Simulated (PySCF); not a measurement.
Highest harmonic wavenumber (cm⁻¹) of eight silicon and germanium compounds: PBE-D3(BJ) beside r2SCAN-D4, computed with PySCF for isolated molecules in the bases named; differences from unrounded values. The eight are the first of their class met in an unordered collection, after screening for sound electronic states; none was chosen by its value. Each level has its own optimised geometry.

```
molecule                                                      basis  r2SCAN-D4  PBE-D3(BJ)  difference
---------------------------------------------------------  --------  ---------  ----------  ----------
C2H8FNSi2, SMILES N[Si@H]1[SiH2]C[C@@H]1F                  def2-SVP       3695        3599         -96
SiH2Br2, SMILES Br[SiH2]Br                                 def2-SVP       2272        2208         -64
N-methyl-N-silylmethanamine (C₂H₉NSi), SMILES CN(C)[SiH3]  def2-SVP       3115        3043         -72
C2H6N2Si2, SMILES C1=NC=N[SiH2][SiH2]1                     def2-SVP       3065  (withheld)  (withheld)
C4H9NSi, SMILES [SiH3]N1CC=CC1                             def2-SVP       3226  (withheld)  (withheld)
C3H9FOSi, SMILES CO[Si@H](CF)C                             def2-SVP       3148        3086         -62
C2H5F2NSi, SMILES N(/[SiH](F)F)=C\C                        def2-SVP       3174        3102         -72
C3H7NSi, SMILES NC=C=C[SiH3]                               def2-SVP       3646  (withheld)  (withheld)
```

Problem. Complete the blanks. (Estimate from the structure and the level; the computed values follow.)

Solution. 
- C3H7NSi, SMILES NC=C=C[SiH3], PBE-D3(BJ): 3558
- C3H7NSi, SMILES NC=C=C[SiH3], difference: -89
- C2H6N2Si2, SMILES C1=NC=N[SiH2][SiH2]1, PBE-D3(BJ): 2993
- C2H6N2Si2, SMILES C1=NC=N[SiH2][SiH2]1, difference: -72
- C4H9NSi, SMILES [SiH3]N1CC=CC1, PBE-D3(BJ): 3161
- C4H9NSi, SMILES [SiH3]N1CC=CC1, difference: -64

PBE-D3(BJ) lies below r2SCAN-D4 in 8 and above it in 0 of the eight; the mean signed difference is -74 and the largest -96 cm⁻¹.
